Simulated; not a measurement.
Computed with an electronic-structure code on PBE0-D4/def2-TZVP structures; ΔE is electronic, products minus reactants. CBS: MP2 limit from def2 TZ/QZ plus the TZ coupled-cluster correction, frozen cores. This one scheme is used for every species. DFT in def2-TZVPP. One conformer a species, not always the lowest.

Consider the formal exchange of groups at the Al–C bond: `N=[CH][AlH][F]` + `CC(O)(F)S` → `[F][AlH][SH]` + `CC(O)(F)C=N`.

CCSD(T)/CBS gives -38.4 kcal/mol.

Problem. Another level gave -36.4 kcal/mol. Which?
A. CCSD/def2-TZVPP
B. HF/def2-TZVPP
C. PBE/def2-TZVPP
D. ωB97X-V/def2-TZVPP

Solution. C. PBE -36.4, ωB97X-V -38.1, CCSD/def2-TZVPP -39.3, HF/def2-TZVPP -41.2 kcal/mol.

Largest T1 diagnostic among the species: 0.013.

From PBE to PBE0 (25 % exact exchange), in def2-TZVPP and without D4, ΔE moves by −2.1 kcal/mol. In def2-TZVPP, CCSD(T) changes the Hartree–Fock value by +2.5 kcal/mol (the triples alone add +0.6 kcal/mol) and MP2 changes it by +1.9 kcal/mol.

CCSD(T)/CBS has its own doubt, a few kJ/mol and more with outer-core shells, so smaller differences from it don't rank the levels.

Wall times of runs on species here (5 to 12 atoms): PBE0-D4/def2-TZVPP single point (4 runs), 1.1 to 4.2 s each on 2 to 4 threads; PBE0-D4/def2-TZVP vibrational analysis (2 runs), 23 s to 2.8 min each on 2 threads. They ran on Arm Neoverse V2 or Intel Xeon at 2.5 GHz (where recorded). Some hosts were shared, so the times are rough. The program was a development build.
